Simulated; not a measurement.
Relaxation of [closo-2-(Et)B7H6]2- (C₂H₁₁B₇²⁻) with RKS PBE-D4/def2-SVPD.

```sh
$ dft run in.yaml --threads 4 --pin off --events-out ev --progress --plain --max-ram 4787MiB
```

```yaml
crystal:
  periodic: [false, false, false]
  atoms:
    - {symbol: B, position_ang: [-0.016150, -1.597740, -0.596050]}
    - {symbol: B, position_ang: [-0.167120, -0.207910, 0.252510]}
    - {symbol: B, position_ang: [-0.003200, -0.057430, -1.544500]}
    - {symbol: B, position_ang: [1.785470, 0.114320, -1.494050]}
    - {symbol: B, position_ang: [0.951410, 0.847470, -0.292210]}
    - {symbol: B, position_ang: [1.518230, -0.844000, 0.000810]}
    - {symbol: B, position_ang: [1.190410, -1.400270, -1.678840]}
    - {symbol: C, position_ang: [-1.268020, 0.038200, 1.479870]}
    - {symbol: C, position_ang: [-1.729210, 1.491760, 1.631080]}
    - {symbol: H, position_ang: [-0.709200, -2.629560, -0.442200]}
    - {symbol: H, position_ang: [-0.837010, -0.272760, 2.448300]}
    - {symbol: H, position_ang: [-2.176930, -0.578690, 1.354910]}
    - {symbol: H, position_ang: [-2.430670, 1.652500, 2.474130]}
    - {symbol: H, position_ang: [-0.866520, 2.139000, 1.784830]}
    - {symbol: H, position_ang: [-2.228510, 1.821840, 0.719000]}
    - {symbol: H, position_ang: [-0.822540, 0.370560, -2.388880]}
    - {symbol: H, position_ang: [2.723090, 0.621130, -2.156520]}
    - {symbol: H, position_ang: [1.149660, 2.016300, 0.115900]}
    - {symbol: H, position_ang: [2.341430, -1.274030, 0.840080]}
    - {symbol: H, position_ang: [1.595380, -2.250690, -2.508190]}
basis:
  gaussian: {orbitals: def2-SVPD}
total_charge: -2
hamiltonian: {xc: pbe, dispersion: d4}
scf: {lower_state_search: "off"}
output: {orbitals: {seedname: orbitals}}
relax: {f_tol: 0.02, max_steps: 100}
```

Run time 17 s (4 threads of Arm Neoverse V2 on a shared host).

Positions (Å) and forces (eV/Å) at steps 1, 2, 3, 4, 5 of 5:

```xyz
20
step=1 energy=-6973.0286 eV
B    -0.016   -1.598   -0.596   -0.612   -1.024    0.098
B    -0.167   -0.208    0.253   -1.198    0.082    1.396
B    -0.003   -0.057   -1.544   -0.463    0.225   -0.361
B     1.785    0.114   -1.494    1.125    0.561   -0.813
B     0.951    0.847   -0.292    0.216    1.219    0.398
B     1.518   -0.844    0.001    0.300   -0.221    0.460
B     1.190   -1.400   -1.679    0.497   -0.961   -0.980
C    -1.268    0.038    1.480    0.422    0.262   -0.642
C    -1.729    1.492    1.631   -0.017   -0.416    0.219
H    -0.709   -2.630   -0.442    0.151    0.312    0.004
H    -0.837   -0.273    2.448    0.262   -0.216    0.220
H    -2.177   -0.579    1.355   -0.165   -0.353   -0.140
H    -2.431    1.653    2.474   -0.230    0.021    0.258
H    -0.867    2.139    1.785    0.495    0.458    0.023
H    -2.229    1.822    0.719   -0.248    0.267   -0.543
H    -0.823    0.371   -2.389    0.174   -0.089    0.202
H     2.723    0.621   -2.157   -0.299   -0.152    0.211
H     1.150    2.016    0.116   -0.090   -0.350   -0.104
H     2.341   -1.274    0.840   -0.193    0.102   -0.164
H     1.595   -2.251   -2.508   -0.126    0.272    0.256
20
step=2 energy=-6973.1475 eV
B    -0.024   -1.613   -0.595   -0.248   -0.415    0.034
B    -0.180   -0.212    0.270   -0.497    0.082    0.550
B    -0.004   -0.061   -1.537   -0.336    0.172   -0.247
B     1.797    0.119   -1.501    0.484    0.252   -0.343
B     0.950    0.856   -0.284    0.116    0.492    0.136
B     1.511   -0.847    0.001    0.225   -0.141    0.350
B     1.196   -1.412   -1.691    0.208   -0.412   -0.412
C    -1.263    0.045    1.474    0.230    0.039   -0.311
C    -1.731    1.502    1.631   -0.020   -0.240    0.106
H    -0.720   -2.626   -0.433    0.056    0.122    0.004
H    -0.801   -0.290    2.430    0.045   -0.026    0.075
H    -2.153   -0.611    1.332   -0.067   -0.036    0.002
H    -2.440    1.653    2.479   -0.062    0.019    0.064
H    -0.864    2.169    1.784    0.146    0.115    0.000
H    -2.233    1.845    0.709   -0.067    0.074   -0.167
H    -0.820    0.367   -2.369    0.044   -0.025    0.048
H     2.723    0.624   -2.154   -0.122   -0.061    0.085
H     1.137    2.012    0.126   -0.037   -0.141   -0.040
H     2.323   -1.271    0.840   -0.044    0.022   -0.041
H     1.597   -2.250   -2.513   -0.054    0.108    0.108
20
step=3 energy=-6973.1719 eV
B    -0.030   -1.619   -0.595    0.008   -0.025   -0.021
B    -0.190   -0.211    0.279   -0.014    0.007    0.011
B    -0.012   -0.055   -1.541   -0.053    0.026   -0.008
B     1.807    0.124   -1.507    0.021    0.002   -0.018
B     0.951    0.865   -0.281    0.015    0.021   -0.001
B     1.514   -0.849    0.011    0.003   -0.011    0.061
B     1.201   -1.418   -1.698    0.013   -0.023   -0.023
C    -1.258    0.042    1.470    0.020   -0.003   -0.019
C    -1.729    1.497    1.629    0.001   -0.007    0.005
H    -0.729   -2.619   -0.426   -0.012   -0.010    0.007
H    -0.789   -0.292    2.427   -0.018    0.009    0.004
H    -2.151   -0.617    1.335   -0.006    0.006    0.020
H    -2.444    1.652    2.477    0.007    0.000   -0.010
H    -0.858    2.168    1.779   -0.014   -0.003    0.000
H    -2.228    1.844    0.698    0.005   -0.002    0.012
H    -0.827    0.372   -2.369    0.011   -0.005    0.006
H     2.725    0.627   -2.154    0.015    0.012   -0.009
H     1.130    2.011    0.129    0.000    0.019    0.010
H     2.320   -1.273    0.850   -0.008    0.005   -0.011
H     1.597   -2.250   -2.514    0.005   -0.018   -0.015
20
step=4 energy=-6973.1724 eV
B    -0.029   -1.620   -0.597    0.009    0.003   -0.010
B    -0.190   -0.211    0.278    0.007   -0.001   -0.009
B    -0.013   -0.055   -1.541   -0.016    0.009    0.007
B     1.809    0.124   -1.508   -0.002   -0.008   -0.001
B     0.953    0.866   -0.282    0.004   -0.008   -0.007
B     1.513   -0.850    0.012   -0.009    0.000    0.020
B     1.202   -1.420   -1.701    0.003    0.006    0.000
C    -1.258    0.043    1.471    0.008   -0.004   -0.004
C    -1.730    1.497    1.629    0.001    0.003   -0.005
H    -0.731   -2.620   -0.427   -0.002    0.001    0.003
H    -0.789   -0.288    2.429   -0.001    0.000    0.002
H    -2.151   -0.616    1.342   -0.002   -0.001    0.004
H    -2.446    1.650    2.476    0.002   -0.002   -0.001
H    -0.861    2.170    1.780   -0.003    0.000    0.001
H    -2.229    1.843    0.699    0.000    0.001    0.002
H    -0.826    0.373   -2.370    0.001   -0.001   -0.001
H     2.727    0.628   -2.155    0.001    0.003    0.000
H     1.132    2.013    0.130   -0.001    0.000    0.001
H     2.319   -1.273    0.851    0.001    0.000   -0.001
H     1.598   -2.253   -2.517    0.000   -0.002   -0.001
20
step=5 energy=-6973.1725 eV
B    -0.032   -1.619   -0.600    0.009   -0.003    0.001
B    -0.189   -0.211    0.277   -0.006   -0.003    0.000
B    -0.013   -0.052   -1.541   -0.001   -0.003    0.003
B     1.810    0.123   -1.508   -0.003   -0.001    0.001
B     0.954    0.865   -0.282    0.007    0.000   -0.001
B     1.510   -0.851    0.013    0.004    0.001   -0.001
B     1.201   -1.419   -1.702   -0.002    0.003    0.000
C    -1.253    0.042    1.473   -0.004    0.004   -0.004
C    -1.732    1.496    1.626    0.001   -0.001    0.003
H    -0.734   -2.618   -0.428   -0.003    0.002   -0.002
H    -0.779   -0.281    2.430    0.000    0.001    0.005
H    -2.145   -0.620    1.351    0.000   -0.001    0.000
H    -2.449    1.647    2.472   -0.002    0.001    0.002
H    -0.866    2.173    1.778    0.000    0.001   -0.002
H    -2.232    1.838    0.695    0.000   -0.002   -0.001
H    -0.826    0.378   -2.369    0.003   -0.001   -0.001
H     2.730    0.628   -2.153    0.000   -0.001    0.000
H     1.134    2.011    0.132    0.000    0.002    0.000
H     2.315   -1.276    0.852    0.000   -0.002   -0.001
H     1.597   -2.253   -2.517   -0.002    0.002   -0.001
```

A multiply charged anion in the gas phase is held together partly by the finite basis. The highest occupied level of the charge -2 singlet lies above zero (up to 3.51 eV). The electron is either unbound and held by the finite basis, or the level is raised by self-interaction error.
